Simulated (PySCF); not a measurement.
**One elementary step**

Start structure (C$_{2}$H$_{8}$AlN, singlet), relaxed at PBE0-D4/def2-TZVP:

Al1  (0.548, 0.316, 0.583)
C2  (1.916, 1.387, -0.302)
N3  (-0.713, -0.470, -0.381)
C4  (-1.807, -1.298, 0.078)
H5  (-0.720, -0.361, -1.385)
H6  (0.468, 0.083, 2.153)
H7  (2.918, 0.998, -0.094)
H8  (1.903, 2.420, 0.060)
H9  (1.791, 1.416, -1.388)
H10  (-2.787, -0.875, -0.174)
H11  (-1.767, -1.391, 1.166)
H12  (-1.767, -2.313, -0.335)
(Å)

The step: C₂H₈AlN ([CH3][NH][AlH][CH3]) → CH₄AlN ([CH3][N][AlH]) + CH₄; bonds formed: C2–H5; bonds broken: Al1–C2, N3–H5. Program: PySCF 2.14 with density fitting (its default auxiliary sets; JK sets also for MP2 and CCSD(T)). Basis: def2-TZVPP and def2-QZVPP. Cores are frozen in the correlated methods. Extrapolation: Hartree–Fock as exp(−7.88 √X), correlation as X^−2.97. Energies below are by CCSD(T) at an estimated basis limit (MP2 extrapolated from triple and quadruple zeta, plus CCSD(T) − MP2 in triple zeta).

**Question.** What are the electronic barrier and the energy of the step, from the start structure to the end structure? (Judge from chemistry; the value comes from the calculation.)

**Answer.** The calculation gives: Barrier 3.177 eV; step energy 2.491 eV (uphill); reverse barrier, their difference, 0.686 eV. Barrier and step energy count from the start structure, the reverse barrier from the end structure.

The saddle point: One imaginary mode of 1033i cm⁻¹.
```
  pair  start (Å)  saddle (Å)  end (Å)
 C2–H5       3.34        1.29     1.09
Al1–C2       1.95        2.17     3.34
 N3–H5       1.01        1.56     3.12
```

Zero-point energy (harmonic, PBE0-D4): ZPE is 2.629 eV at the start and 2.474 eV at the saddle, so the barrier goes from 3.177 to 3.021 eV.

No T1 diagnostic of these runs exceeds 0.021.

Labels in which every atom is bracketed show which atoms are joined, not bond orders.

For scale, one of the runs: CCSD(T)/def2-TZVPP, 247 basis functions, launched by `OMP_NUM_THREADS=4 python run.py`. Time: 28 min of wall clock on 4 CPU threads of an Intel Xeon; the host was shared. Peak host memory: 4.7 GiB.
